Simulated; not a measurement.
All-electron atom: Np I in [Rn] 5f4 6d1 7s2. Calculated with a radial shooting solver on a logarithmic mesh with Libxc functionals: Dirac Kohn-Sham, PBEsol, spin-unpolarised, spherical densities, finite nucleus; open shells fill j = l - 1/2 first; Fermi nuclear charge, rms radius 5.7436 fm.

X-ray form factor f0, the Fourier transform of the density (f0(0) = 93):

sin(theta)/lambda (1/angstrom),f0 (electrons)
0.05,91.259
0.1,87.236
0.15,82.614
0.2,78.025
0.25,73.603
0.3,69.437
0.4,62.095
0.5,55.991
0.6,50.806
0.8,42.387
1,35.950
1.25,29.740
1.5,24.811
2,18.033

The run behind this took 0.24 s of wall time on one thread (processor not recorded).
